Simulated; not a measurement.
Reactions of C$_{2}$H$_{8}$FNOSn (`C[N](C)[SnH]([OH])[F]`).

Program: an electronic-structure code. Geometries: PBE0-D4/def2-TZVP. ΔE: electronic, gas phase. CCSD(T)/CBS is the MP2 limit (def2-TZVPP, def2-QZVPP) plus CCSD(T) − MP2 in def2-TZVPP, frozen cores. This one scheme is used for every species, atoms too. DFT in def2-TZVPP. No spin–orbit coupling; open shells (•) take unrestricted orbitals. Spin–orbit coupling would lower the free atoms: a little for C, F, O; strongly for Sn. Elements past krypton have def2 core potentials. Bonds to Sn are less sure, by a few kJ/mol each and by 10 to 20 or more in all where they break to atoms, as the def2 sets lack core-valence functions. Each species was taken in one conformer, which may not be the lowest.

| reaction | ωB97X-V (kcal/mol) |
| --- | --- |
| `C[N](C)[SnH]([OH])[F]` → 2 C• + F• + 8 H• + N• + O• + Sn• | 1187.1 |
| `C[N](C)[SnH]([OH])[F]` → `CNC` + `[OH][Sn][F]` | -8.8 |
| `C[N](C)[SnH]([OH])[F]` + H₂ → `C[N](C)[SnH2][OH]` + H–F | 13.2 |
| `C[N](C)[SnH]([OH])[F]` + BH₃ → `[BH2][SnH]([OH])[F]` + `CNC` | 0.4 |
| `C[N](C)[SnH]([OH])[F]` + H₂ → `[OH][SnH2][F]` + `CNC` | -5.2 |
| `C[N](C)[SnH]([OH])[F]` + `CCl` → `[OH][SnH]([F])[CH2]Cl` + `CNC` | 5.4 |
| `C[N](C)[SnH]([OH])[F]` + H–F → `[OH][SnH]([F])[F]` + `CNC` | -15.7 |
| `C[N](C)[SnH]([OH])[F]` + CH₄ → `[CH3][SnH]([OH])[F]` + `CNC` | 2.7 |
| `C[N](C)[SnH]([OH])[F]` + NH₃ → `[NH2][SnH]([OH])[F]` + `CNC` | -2.0 |
| `C[N](C)[SnH]([OH])[F]` → H–F + `C[N](C)[Sn][OH]` | 9.3 |

(1) Give the CCSD(T)/CBS values in the same order. (An estimate is asked.)

Largest T1 diagnostic: 0.018, for `[OH][Sn][F]`.

Answers

(1) The calculation gave: 1189.3, -9.0, 12.4, 2.0, -2.1, 6.2, -11.8, 3.6, -0.3, 4.8 kcal/mol.

Wall-clock times of runs on species here (2 to 14 atoms): PBE0-D4/def2-TZVPP single point (17 runs), 0.05 to 4.2 s each on 2 to 4 threads, plus one NVIDIA H100 GPU for 2 of the runs; PBE0-D4/def2-TZVP vibrational analysis (15 runs), 0.15 s to 4.2 min each on 2 to 4 threads. They ran on various AMD EPYC and Arm Neoverse processors (where recorded). Some hosts and some GPUs were shared, and the program was a development build.
